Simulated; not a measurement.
Og1.25+, 116.75 electrons, occupied as [Rn] 5f14 6d10 7s2 7p(up 2.75, down 2) (fractional occupations, a model configuration). Method: scalar-relativistic Kohn-Sham, PBE, spin-polarised, spherical densities, finite nucleus; Fermi nuclear charge, rms radius 6.14 fm (estimated from 0.836 A^(1/3) + 0.57 fm); computed with a radial shooting solver on a logarithmic mesh with Libxc functionals.

X-ray form factor f0, the Fourier transform of the density (f0(0) = 116.75):

| sin(theta)/lambda (1/angstrom) | f0 (electrons) |
|---|---|
| 0.05 | 115.293 |
| 0.1 | 111.415 |
| 0.15 | 106.197 |
| 0.2 | 100.605 |
| 0.25 | 95.168 |
| 0.3 | 90.066 |
| 0.4 | 80.909 |
| 0.5 | 73.025 |
| 0.6 | 66.287 |
| 0.8 | 55.606 |
| 1 | 47.602 |
| 1.25 | 40.173 |
| 1.5 | 34.741 |
| 2 | 26.964 |

Timing: the run behind this took 0.38 s (wall time) on one thread of Intel Xeon Platinum 8375C. The host was shared, so the time is rough.
